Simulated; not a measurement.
Values are calculated unless marked as measured or tabulated.
Pa2+, configuration [Rn] 5f0.5 6d2 7s0.5 (fractional occupations, a model configuration).

Code: a radial shooting solver on a logarithmic mesh with Libxc functionals. Model: scalar-relativistic Kohn-Sham, PBE, spin-polarised, spherical densities, finite nucleus; open shells are filled with parallel spins first (spin-orbit coupling, left out, can overturn this in heavy ions); Fermi nuclear charge, rms radius 5.6995 fm.

Energy parts (eV):
| part | energy |
|---|---|
| total | -739872.29 |
| kinetic | 865177.84 |
| electron-nucleus | -1866705.92 |
| Hartree | 274221.35 |
| exchange-correlation | -12565.56 |

Orbitals (lengths in bohr, moments of r in powers of bohr; <r^-3> diverges for s and p1/2):
| orbital | occ. | eigenvalue (eV) | <r> | <r^-3> | <1/r> | <r^4> |
|---|---|---|---|---|---|---|
| 1s up | 1 | -112909.0 | 0.01388 | - | 120.2 | 2.077e-07 |
| 1s down | 1 | -112909.0 | 0.01388 | - | 120.2 | 2.077e-07 |
| 2s up | 1 | -21042.48 | 0.05827 | - | 28.33 | 0.00002860 |
| 2s down | 1 | -21042.44 | 0.05827 | - | 28.33 | 0.00002860 |
| 2p up | 3 | -17562.40 | 0.05413 | 45340 | 23.82 | 0.00002574 |
| 2p down | 3 | -17562.36 | 0.05413 | 45340 | 23.82 | 0.00002574 |
| 3s up | 1 | -5308.721 | 0.1503 | - | 10.46 | 0.001010 |
| 3s down | 1 | -5308.659 | 0.1503 | - | 10.46 | 0.001010 |
| 3p up | 3 | -4339.273 | 0.1543 | 10950 | 9.181 | 0.001194 |
| 3p down | 3 | -4339.208 | 0.1543 | 10950 | 9.181 | 0.001194 |
| 3d up | 5 | -3480.895 | 0.1403 | 1229 | 8.530 | 0.0009210 |
| 3d down | 5 | -3480.829 | 0.1403 | 1229 | 8.530 | 0.0009210 |
| 4s up | 1 | -1358.320 | 0.3260 | - | 4.559 | 0.02055 |
| 4s down | 1 | -1358.254 | 0.3260 | - | 4.559 | 0.02055 |
| 4p up | 3 | -1041.271 | 0.3506 | 2861 | 4.023 | 0.02840 |
| 4p down | 3 | -1041.212 | 0.3506 | 2860 | 4.023 | 0.02840 |
| 4d up | 5 | -716.3567 | 0.3642 | 291.9 | 3.634 | 0.03591 |
| 4d down | 5 | -716.2890 | 0.3642 | 291.9 | 3.634 | 0.03590 |
| 4f up | 7 | -370.2545 | 0.3622 | 64.76 | 3.287 | 0.04249 |
| 4f down | 7 | -370.1674 | 0.3621 | 64.76 | 3.287 | 0.04246 |
| 5s up | 1 | -315.4187 | 0.6818 | - | 2.045 | 0.3778 |
| 5s down | 1 | -315.1430 | 0.6817 | - | 2.046 | 0.3775 |
| 5p up | 3 | -217.9816 | 0.7666 | 666.7 | 1.769 | 0.6198 |
| 5p down | 3 | -217.6578 | 0.7663 | 667.3 | 1.769 | 0.6189 |
| 5d up | 5 | -113.7448 | 0.9015 | 55.30 | 1.465 | 1.283 |
| 5d down | 5 | -113.3597 | 0.9007 | 55.40 | 1.466 | 1.276 |
| 5f up | 0.5 | -20.9802 | 1.422 | 5.482 | 0.9273 | 11.87 |
| 5f down | 0 | -20.1852 | 1.398 | 5.648 | 0.9406 | 10.85 |
| 6s up | 1 | -64.0260 | 1.487 | - | 0.8859 | 8.628 |
| 6s down | 1 | -63.1868 | 1.478 | - | 0.8916 | 8.404 |
| 6p up | 3 | -39.8337 | 1.801 | 114.9 | 0.7166 | 19.23 |
| 6p down | 3 | -38.6155 | 1.786 | 118.3 | 0.7244 | 18.59 |
| 6d up | 2 | -16.9805 | 2.599 | 5.830 | 0.4873 | 91.75 |
| 6d down | 0 | -15.3293 | 2.595 | 5.964 | 0.4899 | 92.23 |
| 7s up | 0.5 | -16.5976 | 3.396 | - | 0.3739 | 232.3 |
| 7s down | 0 | -15.0162 | 3.409 | - | 0.3706 | 235.5 |

The highest occupied level is 7s up at -16.598 eV. The configuration is held as typed, so some empty levels lie below it. The density falls to 0.001 e/bohr^3 at r = 4.41 bohr. Spin moment in Bohr magnetons: 3. The spin density at the nucleus is 93.9 e/bohr^3 (1s 0.3, 2s -0.9, 3s -0.9, 4s 1.6, 5s -4.7, 6s -20.2, 7s 118.6). The electron density at the nucleus is 6.298e+06 e/bohr^3 (large components only).

Cost: the calculation behind this needed 0.43 s (wall time) on one thread (processor not recorded).
